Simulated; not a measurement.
Reaction (formal exchange of groups at a C–N bond): `CC(C)C(N)=O` + acetone → `CC(=O)CC(=O)C(C)C` + NH₃

Gas-phase electronic energies from the program, PBE0-D4/def2-TZVP geometries. CCSD(T)/CBS adds triple-zeta CCSD(T) − MP2 to the extrapolated MP2 energy (def2 sets, frozen cores). This one scheme is used for every species. Functionals use def2-TZVPP. B3LYP here is the variant with VWN-RPA as its local correlation; programs differ in this. Each species was taken in one conformer, which may not be the lowest.

`CC(C)C(N)=O`:

Z-matrix (Å, degrees):
```
C
C 1 1.523
H 1 1.092 2 110.4
H 1 1.091 2 109.8 3 -119.8
H 1 1.093 2 111.6 3 120.4
C 2 1.524 1 111.4 3 57.6
C 2 1.521 1 109.1 3 178.0
H 2 1.096 1 109.0 3 -62.7
H 6 1.093 2 111.6 1 -178.1
H 6 1.092 2 109.8 1 62.1
H 6 1.092 2 110.4 1 -57.7
N 7 1.356 2 115.7 1 119.6
O 7 1.213 2 122.1 1 -60.5
H 12 1.005 7 118.6 2 179.8
H 12 1.002 7 122.1 2 0.1
```

`CC(C)=O`:

```xyz
10

C    -1.189    0.379   -0.321
C    -0.106   -0.058    0.629
C     1.240   -0.351    0.020
O    -0.305   -0.167    1.813
H    -0.854    1.228   -0.923
H    -1.417   -0.433   -1.019
H    -2.088    0.645    0.232
H     1.656    0.564   -0.412
H     1.919   -0.737    0.778
H     1.144   -1.070   -0.798
```

`CC(=O)CC(=O)C(C)C`:

Cartesian coordinates in Å:
```
C -1.825 1.590 -2.007
C -1.621 1.239 -0.565
O -2.494 0.802 0.141
C -0.206 1.416 -0.032
C 0.537 0.119 -0.318
O 1.088 -0.052 -1.376
C 0.498 -0.925 0.775
C 1.512 -0.541 1.856
C 0.760 -2.316 0.231
H -1.040 1.133 -2.615
H -1.728 2.674 -2.130
H -2.811 1.271 -2.340
H -0.269 1.609 1.038
H 0.307 2.227 -0.550
H -0.505 -0.874 1.217
H 1.458 -1.250 2.684
H 1.331 0.457 2.260
H 2.527 -0.568 1.453
H 0.722 -3.051 1.038
H 1.743 -2.367 -0.239
H 0.019 -2.593 -0.521
```

NH₃:

```xyz
4

N    -0.225   -0.023   -0.168
H    -0.265   -0.676    0.605
H     0.636   -0.206   -0.668
H    -0.146    0.905    0.231
```

Is it downhill or uphill in electronic energy at CCSD(T)/CBS, and by how much? (Estimate.)

The calculation gave: Uphill: ΔE = +9.7 kcal/mol.

What do these levels give: PBE-D4, r2SCAN-D4, PBE, PBE0, B3LYP, SCS-MP2/def2-TZVPP, CCSD/def2-TZVPP, CCSD(T)/def2-TZVPP, HF/def2-QZVPP, MP2/def2-QZVPP, SCS-MP2/def2-QZVPP, MP2/CBS(def2)? (Estimate.)

Computed: PBE-D4 12.0, r2SCAN-D4 12.5, PBE 13.6, PBE0 14.0, B3LYP 14.6, SCS-MP2/def2-TZVPP 10.2, CCSD/def2-TZVPP 10.4, CCSD(T)/def2-TZVPP 9.7, HF/def2-QZVPP 15.3, MP2/def2-QZVPP 9.8, SCS-MP2/def2-QZVPP 10.2, MP2/CBS(def2) 9.8 kcal/mol.

Largest T1 diagnostic among the species: 0.014.

In def2-TZVPP, CCSD(T) changes the Hartree–Fock value by −5.6 kcal/mol (the triples alone add −0.7 kcal/mol) and MP2 changes it by −5.6 kcal/mol. The D4 term adds −2.4 kcal/mol with B3LYP and −1.5 kcal/mol with PBE0; it sums over pairs of atoms, weighted by their polarisabilities, and B3LYP, whose exchange is more repulsive, gets the larger term.

Wall times of runs on species here (4 to 21 atoms): PBE0-D4/def2-TZVPP single point (4 runs), 0.46 to 3.1 s each on 2 to 4 threads, plus one NVIDIA H100 GPU for 2 of the runs; PBE-D4/def2-TZVPP single point (4 runs), 1.1 to 2.9 s each on 2 to 4 threads, plus one NVIDIA H100 GPU for 2 of the runs; MP2/def2-QZVPP single point (3 runs), 4.6 to 29 s each on 2 to 4 threads, plus one NVIDIA H100 GPU for 2 of the runs; CCSD(T)/def2-QZVPP single point, 10 s on 2 threads; PBE0-D4/def2-TZVP relaxation (4 runs), 2.4 to 79 s each on 2 to 4 threads, plus one NVIDIA H100 GPU for 2 of the runs; PBE0-D4/def2-TZVP vibrational analysis (3 runs), 7.5 s to 2.3 min each on 2 threads, plus one NVIDIA H100 GPU for one of the runs. The processor was AMD EPYC 7R13 (where recorded). Some hosts and some GPUs were shared, and the program was a development build.
